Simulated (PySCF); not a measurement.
## Electric field gradients and quadrupole coupling constants

Species: CF2(COOEt)2, C7H10F2O4.
Geometry (PBE0-D3(BJ)/def2-SVP, Å), atoms numbered from 1 in this order:
```
atom  x, y, z in Å
C1     3.421    1.455    0.827
C2     3.125    0.201    0.050
O3     1.846   -0.288    0.469
C4     1.378   -1.331   -0.192
O5     1.938   -1.938   -1.057
C6    -0.045   -1.669    0.282
F7    -0.151   -1.540    1.617
F8    -0.331   -2.935   -0.046
C9    -1.051   -0.724   -0.398
O10   -0.718    0.114   -1.192
O11   -2.278   -0.978    0.010
C12   -3.328   -0.162   -0.531
C13   -3.458    1.136    0.229
H14    4.400    1.857    0.529
H15    2.658    2.223    0.632
H16    3.443    1.254    1.908
H17    3.090    0.380   -1.036
H18    3.876   -0.586    0.225
H19   -4.230   -0.781   -0.440
H20   -3.119    0.017   -1.596
H21   -3.617    0.949    1.301
H22   -4.318    1.706   -0.153
H23   -2.558    1.754    0.105
```

Field gradients from the PBE0/pcSseg-1 density (PySCF, non-relativistic), principal values in atomic units, ordered |Vxx| ≤ |Vyy| ≤ |Vzz|:

```csv
atom,Vxx,Vyy,Vzz
O3,-0.5317,-1.1163,1.6480
O5,0.6032,1.0357,-1.6389
O10,0.6302,1.0026,-1.6328
O11,-0.5950,-1.0741,1.6691
```

Question: Find the asymmetry η = (Vxx − Vyy)/Vzz and the couplings χ = eQV/h (234.96 MHz × Q in barn × V in au), with Q(17O) = −0.0256 b.

Answer: 
```json
{"atom": "O3", "environment": "ester single-bonded oxygen", "nucleus": "17O", "η": "0.35", "χzz (MHz)": "-9.91", "χxx (MHz)": "3.20", "χyy (MHz)": "6.71"}
{"atom": "O5", "environment": "ester carbonyl oxygen", "nucleus": "17O", "η": "0.26", "χzz (MHz)": "9.86", "χxx (MHz)": "-3.63", "χyy (MHz)": "-6.23"}
{"atom": "O10", "environment": "ester carbonyl oxygen", "nucleus": "17O", "η": "0.23", "χzz (MHz)": "9.82", "χxx (MHz)": "-3.79", "χyy (MHz)": "-6.03"}
{"atom": "O11", "environment": "ester single-bonded oxygen", "nucleus": "17O", "η": "0.29", "χzz (MHz)": "-10.04", "χxx (MHz)": "3.58", "χyy (MHz)": "6.46"}
```

Question: What is Vzz at O3 in SI units (1 au = 9.71736 × 10²¹ V/m²)?

Answer: 1.6480 au = 16.014 × 10²¹ V/m².

Were the hydrogens deuterons (Q(2H) = 0.00286 b), χzz would run from 185 kHz (H17, H20 and H18) to 196 kHz (H14, H22, H16 and H21).

The structure is a single PBE0-D3(BJ)/def2-SVP conformer in the gas phase; no vibrational or solvent corrections. The small basis limits the accuracy of the gradients.

The run behind these numbers computed NMR shieldings as well. On 2 threads, Intel Xeon Platinum 8488C (x86_64), no GPU, on a shared host, this took 45 s wall, 1.7 min CPU and 2.0 GiB of memory at its peak.
